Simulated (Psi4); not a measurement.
CH$_{5}$S, charge +1, singlet, geometry from GFN2-xTB. Base run: PBE/def2-TZVPD run with Psi4.

Input for Psi4:
```
memory 2 GB

molecule mol {
1 1
C    -0.037477    1.185303   -0.115257
S    -0.020954   -0.617729    0.151580
H     1.251603   -0.853955   -0.249962
H    -1.068270    1.523544   -0.034385
H     0.546279    1.644049    0.679892
H     0.372452    1.446031   -1.085848
H    -0.541943   -0.987819   -1.043428
}

set {
  basis def2-tzvpd
  reference rks
}

energy('pbe')
print_variables()
```

Each row names what was changed in the base input (with any setting that the change needs).

```csv
change,ΔE vs base (mEh),basis functions,orbitals kept,SCF cycles
base,0.000,128,128,9
s_tolerance = 1e-4 (with s_orthogonalization canonical),0.043,128,127,9
s_tolerance = 1e-2 (with s_orthogonalization canonical),(withheld),128,(withheld),9
s_orthogonalization = symmetric,0.000,128,128,9
s_tolerance = 1e-3 (with s_orthogonalization canonical),0.115,128,124,9
s_tolerance = 1e-5 (with s_orthogonalization canonical),0.000,128,128,9
s_tolerance = 1e-6 (with s_orthogonalization canonical),0.000,128,128,9
s_orthogonalization = partialcholesky,0.000,128,128,9
puream = off,(withheld),(withheld),(withheld),9
```

**Question.** Some entries are withheld; supply them.

**Answer.** 
- s_tolerance = 1e-2 (with s_orthogonalization canonical), ΔE vs base (mEh): 2.302
- s_tolerance = 1e-2 (with s_orthogonalization canonical), orbitals kept: 113
- puream = off, ΔE vs base (mEh): -2.202
- puream = off, basis functions: 140
- puream = off, orbitals kept: 140
